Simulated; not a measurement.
`C[Se]C` + `[F][GaH2]` → `C[Se][GaH][F]` + CH₄ at 400 K and 1 bar (formal exchange of groups at the Se–C bond).

Isolated molecules relaxed with PBE0-D4/def2-TZVP; ΔE leaves out vibrations. CCSD(T)/CBS adds triple-zeta CCSD(T) − MP2 to the extrapolated MP2 energy (def2 sets, frozen cores). This one scheme is used for every species. For Ga, Se outer-core shells are correlated without core-valence functions, which leaves a few kJ/mol of doubt a bond. Scalar relativity is left out up to krypton. One conformer a species, not always the lowest.

| species | CCSD(T)/CBS energy (Eh) | H − E (kJ/mol) | S (J/(mol·K)) |
| --- | --- | --- | --- |
| `C[Se]C` | -2480.41768 | 220.1 | 324.2 |
| `[F][GaH2]` | -2024.95631 | 56.3 | 268.5 |
| `C[Se][GaH][F]` | -4464.97288 | 154.9 | 388.7 |
| CH₄ | -40.46206 | 131.3 | 197.2 |

H − E and S are ideal-gas, rigid-rotor, harmonic terms from PBE0-D4/def2-TZVP, for one conformer and one mirror image of each species. 1 Eh = 2625.50 kJ/mol, R = 8.31446 J/(mol·K).

Problem. By hand: ΔE, ΔH, ΔS and ΔG.

Solution. ΔE = (-4464.97288) + (-40.46206) − (-2480.41768) − (-2024.95631) = -0.06095 Eh = -160.0 kJ/mol. Δ(H − E) = 154.9 + 131.3 − 220.1 − 56.3 = 9.8, so ΔH = -150.2 kJ/mol. ΔS = 388.7 + 197.2 − 324.2 − 268.5 = -6.8 J/(mol·K). ΔG = -150.2 − 400 × (-6.8)/1000 = -147.5 kJ/mol.

Problem. By hand: the equilibrium constant, and the temperature at which ΔG would vanish if ΔH and ΔS stayed fixed.

Solution. log₁₀ K = −ΔG/(RT ln 10) = 19.3. ΔG = 0 at ΔH/ΔS = 22088 K, far beyond where these terms or the molecules hold.

The number of gas molecules stays the same, so ΔS is small and ΔH decides. A doubt of 5 kJ/mol in ΔE shifts log₁₀ K by 0.7 here. Other conformers and mirror images would add mixing entropy, several J/(mol·K) or more a flexible species. These are equilibria of isolated gas molecules and say nothing of rates. Largest T1 diagnostic: 0.014 (customary marks: 0.02 for closed shells, 0.045 for open ones).

Wall times of runs on species here (4 to 9 atoms): PBE0-D4/def2-TZVP relaxation (4 runs), 0.85 s to 2 min each; PBE0-D4/def2-TZVP vibrational analysis (4 runs), 1.7 s to 2.2 min each. They ran on 2 to 4 threads (processor not recorded). The program was a development build.
